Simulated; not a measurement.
Fr II, 86 electrons, occupied as [Rn] (the NIST ground configuration). Method: Dirac Kohn-Sham, PBEsol, spin-unpolarised, spherical densities, finite nucleus; Fermi nuclear charge, rms radius 5.6951 fm; computed with a radial shooting solver on a logarithmic mesh with Libxc functionals.

Normalised radial functions P(r) = r R(r) (large component), r in bohr:

| r | 5d3/2 | 6s1/2 | 6p3/2 |
|---|---|---|---|
| 0.001296 | 0.0001 | 0.0584 | 0.0013 |
| 0.001785 | 0.0002 | 0.0709 | 0.0023 |
| 0.002458 | 0.0003 | 0.0842 | 0.0042 |
| 0.003413 | 0.0007 | 0.0971 | 0.0075 |
| 0.0047 | 0.0016 | 0.1061 | 0.0129 |
| 0.006472 | 0.0033 | 0.1072 | 0.0219 |
| 0.008984 | 0.0073 | 0.0936 | 0.0363 |
| 0.01237 | 0.0157 | 0.0589 | 0.0569 |
| 0.01704 | 0.0330 | -0.0007 | 0.0835 |
| 0.02365 | 0.0678 | -0.0803 | 0.1118 |
| 0.03257 | 0.1290 | -0.1484 | 0.1264 |
| 0.04486 | 0.2247 | -0.1567 | 0.1051 |
| 0.06227 | 0.3453 | -0.0549 | 0.0244 |
| 0.08575 | 0.4236 | 0.1257 | -0.0965 |
| 0.1181 | 0.3470 | 0.2321 | -0.1746 |
| 0.1639 | 0.0147 | 0.0776 | -0.0908 |
| 0.2258 | -0.4331 | -0.2381 | 0.1334 |
| 0.3109 | -0.6045 | -0.2854 | 0.2472 |
| 0.4316 | -0.1641 | 0.1418 | 0.0210 |
| 0.5944 | 0.6228 | 0.4835 | -0.3216 |
| 0.8185 | 1.1192 | 0.1604 | -0.3139 |
| 1.127 | 0.9960 | -0.5496 | 0.1411 |
| 1.565 | 0.5336 | -0.8997 | 0.6349 |
| 2.155 | 0.1801 | -0.6801 | 0.7530 |
| 2.968 | 0.0352 | -0.2955 | 0.5287 |
| 4.119 | 0.0032 | -0.0679 | 0.2263 |
| 5.673 | 0.0001 | -0.0078 | 0.0585 |
| 7.813 | 0.0000 | -0.0003 | 0.0076 |
| 10.85 | 0.0000 | 0.0000 | 0.0004 |
| 14.94 | 0.0000 | 0.0000 | 0.0000 |

5d3/2: eigenvalue -65.497 eV, 2 radial nodes at r = 0.166, 0.463 bohr, <r> = 1.02 bohr, 90 % of the charge inside 1.50 bohr. 6s1/2: eigenvalue -33.555 eV, 5 radial nodes at r = 0.0170, 0.0691, 0.178, 0.395, 0.882 bohr, <r> = 1.76 bohr, 90 % of the charge inside 2.53 bohr. 6p3/2: eigenvalue -16.203 eV, 4 radial nodes at r = 0.0667, 0.188, 0.440, 1.04 bohr, <r> = 2.32 bohr, 90 % of the charge inside 3.39 bohr.

The run behind this needed 0.2 s (wall time) on one thread (processor not recorded).
